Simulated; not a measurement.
Relative stability

The two ends of one reaction step of CH6AlNO, singlet (PBE0-D4/def2-TZVP).

A:

```xyz
10
angstrom
Al -0.4968 -0.9344 -0.6427
N 0.4866 0.3999 -0.0439
C 0.2936 1.1588 1.1721
H -1.7547 -1.4280 0.1760
O -0.0196 -1.6360 -2.1140
H 1.2892 0.7128 -0.5687
H 0.1244 2.2251 0.9786
H 1.1458 1.0765 1.8576
H -0.5845 0.7882 1.7080
H -0.4840 -2.3627 -2.5231
```

B:

```tsv
atom	x (Å)	y (Å)	z (Å)
Al1	-1.3567	-1.1703	-0.7827
N2	0.2131	-0.4339	0.5790
C3	0.0796	0.9972	0.8637
H4	0.3059	-0.9669	1.4364
O5	-0.0908	-0.8807	-1.9695
H6	1.0280	-0.6086	-0.0036
H7	0.0313	1.5378	-0.0821
H8	0.9108	1.3929	1.4524
H9	-0.8525	1.1730	1.4032
H10	-0.2688	-1.0405	-2.8967
```

Basis: def2-TZVPP; cores frozen in the correlated methods. B3LYP uses VWN-RPA correlation.

Problem. Which structure is lower at CCSD(T), and by how much? (Judge from chemistry; the value comes from the calculation.)

Solution. Computed: A, by 22.00 kcal/mol (electronic energy, against the other). By their contacts, A is CH₆AlNO ([CH3][NH][AlH][OH]) and B is CH₆AlNO ([CH3][NH2][Al][OH]).

All methods give the same order:

```tsv
method	E(B) − E(A) (kcal/mol)
SPW92	18.17
PBE-D4	18.68
BLYP-D4	19.90
r2SCAN-D4	24.69
B97M-V	24.87
PBE0-D4	20.81
B3LYP-D4	21.79
r2SCAN0-D4	24.79
BHLYP-D4	23.85
CAM-B3LYP-D4	23.79
wB97X-V	24.59
wB97M-V	21.38
B2PLYP	23.68
PBE-QIDH	23.90
RPA on PBE	20.36
HF	26.71
MP2	25.15
CCSD	22.66
CCSD(T)	22.00
```

The T1 diagnostic stays at or below 0.013. The restricted Hartree–Fock reference is unstable towards an unrestricted one at one or more of these structures.

Labels in which every atom is bracketed show which atoms are joined, not bond orders.

For scale, one of the runs: CCSD(T)/def2-TZVPP, 219 basis functions, launched by `dft run in.yaml --threads 4 --pin off --events-out ev --progress --plain --max-ram 9574MiB`. Hardware: 4 CPU threads of an Intel Xeon, shared host. Wall time 92 s; peak host memory 3.4 GiB.
